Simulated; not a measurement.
System: lead atom, Pb (charge 0, triplet).

Wanted: singlet-triplet gap (E(singlet) - E(triplet); the singlet is one closed-shell determinant, which may describe it poorly; each state is the SCF solution reached for its spin; for the singlet the Hartree-Fock reference is unstable and T1 is 0.014), in kJ/mol. Cores are frozen in MP2, double hybrids, RPA and coupled cluster. Open shells: UHF or UKS. Spin-orbit coupling is left out. The frozen core is the preceding noble-gas configuration, with the filled d and f shells of earlier blocks. Past Kr the def2 sets carry scalar-relativistic core potentials. CBS(X,Y): correlation extrapolated as X^-3; Hartree-Fock from the larger set.

| level | program | singlet-triplet gap (kJ/mol) |
|---|---|---|
| SVWN5/def2-TZVPD | unnamed code | 88.3 |
| r2SCAN/def2-TZVPD | unnamed code | ___ |
| B3LYP/def2-TZVPD | unnamed code | 85.9 |
| BHLYP/def2-TZVPD | unnamed code | 91.5 |
| MP2/def2-TZVPPD | unnamed code | 108.3 |
| RI-MP2/def2-TZVPPD | unnamed code | 108.3 |
| RI-MP2/CBS(def2-TZVPPD,def2-QZVPPD) | unnamed code | ___ |
| SCS-MP2/def2-SVPD | unnamed code | ___ |
| CCSD/def2-SVPD | unnamed code | 92.4 |
| CCSD(T)/CBS(def2-TZVPPD,def2-QZVPPD) | unnamed code | 69.3 |

**Question.** Complete the blanks.

**Answer.** 
- r2SCAN/def2-TZVPD, singlet-triplet gap (kJ/mol): 114.7
- RI-MP2/CBS(def2-TZVPPD,def2-QZVPPD), singlet-triplet gap (kJ/mol): 99.2
- SCS-MP2/def2-SVPD, singlet-triplet gap (kJ/mol): 112.5

The program is an electronic-structure code.
